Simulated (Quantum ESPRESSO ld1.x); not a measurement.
All-electron atom: U64+ in [Ar] 3d10 (the NIST ground configuration). All-electron calculation, scalar-relativistic Kohn-Sham, LDA (Slater exchange, Perdew-Zunger correlation), spin-polarised, spherical densities, point nucleus. Program: ld1.x of Quantum ESPRESSO 7.5.

Unscreened Slater integrals over Kohn-Sham orbitals (cm^-1). They are taken over the spin-up orbitals.

integral     value
F0(3d,3d)  1485600
F2(3d,3d)   763620
F4(3d,3d)   492930
F0(3d,3p)  1389000
F2(3d,3p)   667600
G1(3d,3p)   722780
G3(3d,3p)   480660
F0(3d,3s)  1405800
G2(3d,3s)   589930
F0(3d,2p)  1890000
F2(3d,2p)   557570
G1(3d,2p)   519200
G3(3d,2p)   298350
F0(3p,3p)  1334200
F2(3p,3p)   665030
F0(3p,3s)  1345600
G1(3p,3s)   879130
F0(3p,2p)  1776300
F2(3p,2p)   444940
G0(3p,2p)   180200
G2(3p,2p)   197730
F0(3s,3s)  1360300
F0(3s,2p)  1779200
G1(3s,2p)   183820
F0(2p,2p)  3760900
F2(2p,2p)  1764300

The run behind this took 0.61 s (wall time) on one thread (processor not recorded).
